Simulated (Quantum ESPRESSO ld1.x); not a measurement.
The mean radii <r> (bohr) of the occupied orbitals of an atom or ion are listed with their occupations. Method: scalar-relativistic Kohn-Sham, LDA (Slater exchange, Perdew-Wang correlation), spin-polarised, spherical densities, point nucleus; computed with ld1.x of Quantum ESPRESSO 7.5.

| orbital | occ. | <r> |
|---|---|---|
| 1s up | 1 | 0.01138 |
| 1s down | 1 | 0.01138 |
| 2s up | 1 | 0.04771 |
| 2s down | 1 | 0.04771 |
| 2p up | 3 | 0.04624 |
| 2p down | 3 | 0.04624 |
| 3s up | 1 | 0.1221 |
| 3s down | 1 | 0.1220 |
| 3p up | 3 | 0.1284 |
| 3p down | 3 | 0.1283 |
| 3d up | 5 | 0.1169 |
| 3d down | 5 | 0.1168 |
| 4s up | 1 | 0.2419 |
| 4s down | 1 | 0.2417 |
| 4p up | 3 | 0.2572 |

Name the element and its charge. Open shells, if any, are filled with parallel spins first.

Answer. Z = 103, lawrencium, charge +70: Lr70+ in [Ar] 3d10 4s2 4p3. The 1s radius gives Z: for a bare nucleus <r> = (2 gamma + 1)/(2Z) with gamma = sqrt(1 - (Z/c)^2), 0.01126 bohr for Z = 103, and screening makes it slightly larger (0.01138 here). The occupations add up to 33, and the charge is Z minus that.

The run behind this needed 1.6 s of wall time on one thread (processor not recorded).
